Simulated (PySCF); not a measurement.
## Worked example: the step energy

An elementary step of CH$_{5}$BF$_{2}$S, closed shell (CH₃BF₂ ([CH3][B]([F])[F]) + H₂S → BHSF₂ ([F][B]([F])[SH]) + CH₄; B–C, H–S broken or loosened, B–S, C–H formed or tightened). “Start” and “end” are the PBE0-D4/def2-TZVP structures reached by relaxing down either side of its saddle point, with the molecules still in contact.

Computed with PySCF 2.14 with density fitting (its default auxiliary sets; JK sets also for MP2 and CCSD(T)) (basis: def2-TZVPP and def2-QZVPP); correlated methods freeze the cores.

Energies in eV:

| quantity | end | start |
| --- | --- | --- |
| Hartree–Fock, triple zeta (X = 3) | -18018.29225 | -18017.85385 |
| Hartree–Fock, quadruple zeta (X = 4) | -18018.92695 | -18018.48418 |
| MP2 correlation, X = 3 | -26.23798 | -26.20992 |
| MP2 correlation, X = 4 | -28.51112 | -28.48041 |
| CCSD(T) correlation, X = 3 | -28.31451 | -28.31956 |

(1) Work out the step energy at the basis limit: extrapolate Hartree–Fock as E(X) = E∞ + A exp(−7.88 √X) and the MP2 correlation as E(X) = E∞ + B X^−2.97 (the exponents that Neese and Valeev fitted for def2-TZVPP and QZVPP), then add CCSD(T) − MP2 in triple zeta.

The T1 diagnostic stays at or below 0.012.

Answers

(1) Each step is linear, so take the differences first (end − start): Hartree–Fock -0.43840 (X = 3) and -0.44277 (X = 4); MP2 correlation -0.02806 and -0.03071; CCSD(T) correlation 0.00505.
Two points give E∞ = E(4) + w [E(4) − E(3)], with w = 1/(exp(7.88 (2 − √3)) − 1) = 0.1377 for Hartree–Fock and w = 1/((4/3)^2.97 − 1) = 0.7407 for the correlation.
Hartree–Fock: -0.44277 + 0.1377 × (-0.00437) = -0.4434 eV.
MP2 correlation: -0.03071 + 0.7407 × (-0.00265) = -0.0327 eV.
CCSD(T) − MP2: 0.00505 − (-0.02806) = 0.0331 eV.
Sum: -0.4434 + (-0.0327) + 0.0331 = -0.4430 eV, or -10.22 kcal/mol. Plain CCSD(T) in triple zeta gives -0.4334 eV, so the larger basis shifts the result by -0.0096 eV.

Labels in which every atom is bracketed show which atoms are joined, not bond orders.

For scale, one of the runs: CCSD(T)/def2-TZVPP, 236 basis functions, launched by `OMP_NUM_THREADS=4 python run.py`. The run took 19 min on 4 CPU threads of an Arm Neoverse V2 (shared host), with 5.2 GiB of host memory at its peak.
